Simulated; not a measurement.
Task: Pu63+, configuration [Ar] 3d10 4s2 4p1 (the NIST ground configuration). Method: scalar-relativistic Kohn-Sham, r2SCAN, spin-polarised, spherical densities, finite nucleus; open shells are filled with parallel spins first (spin-orbit coupling, left out, can overturn this in heavy ions); meta-GGA in the generalised Kohn-Sham scheme; Fermi nuclear charge, rms radius 5.8948 fm; computed with a radial shooting solver on a logarithmic mesh with Libxc functionals. Some entries of the table are withheld. Estimate them.

orbital,occ.,eigenvalue (hartree),<1/r> (bohr^-1)
1s up,1,-4640.136,127.4
1s down,1,-4640.043,127.4
2s up,1,-991.6089,30.15
2s down,1,-991.5854,30.14
2p up,3,-843.1786,24.88
2p down,3,-843.1219,24.88
3s up,1,-351.9287,11.31
3s down,1,-351.8779,11.31
3p up,3,-310.2403,(1)
3p down,3,-310.1773,(2)
3d up,5,-276.6977,(3)
3d down,5,-276.6300,(4)
4s up,1,-173.5076,5.544
4s down,1,-173.0389,5.551
4p up,1,(5),4.999
4p down,0,(6),5.004

Result: 
(1) 3p up <1/r> (bohr^-1): 9.845
(2) 3p down <1/r> (bohr^-1): 9.844
(3) 3d up <1/r> (bohr^-1): 9.100
(4) 3d down <1/r> (bohr^-1): 9.101
(5) 4p up eigenvalue (hartree): -157.7690
(6) 4p down eigenvalue (hartree): -157.2898

Run time: the run behind this took 0.16 s of wall time on one thread (processor not recorded).
